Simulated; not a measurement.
The numbers below are computed, except where a source is named.
Question: Code: a radial shooting solver on a logarithmic mesh with Libxc functionals. Model: non-relativistic Kohn-Sham, LDA (Slater exchange, Perdew-Wang correlation), spin-polarised, spherical densities, point nucleus. Response by self-consistent Sternheimer equations with the Hartree and adiabatic LDA kernel. For heavy and open-shell atoms this level of theory can miss by tens of per cent. Estimate the static dipole polarisabilities of I5+ ([Kr] 4d10 5s2) and Xe6+ ([Kr] 4d10 5s2) and the C6 coefficients of the three pairs.

Answer: alpha = 6.641 and 5.293 bohr^3; C6 = 23.97 (I5+-I5+), 20.17 (I5+-Xe6+), 17.01 (Xe6+-Xe6+) hartree bohr^6.

Cost: two timed runs behind this took 1.2 s of wall time each, on one thread (processor not recorded).
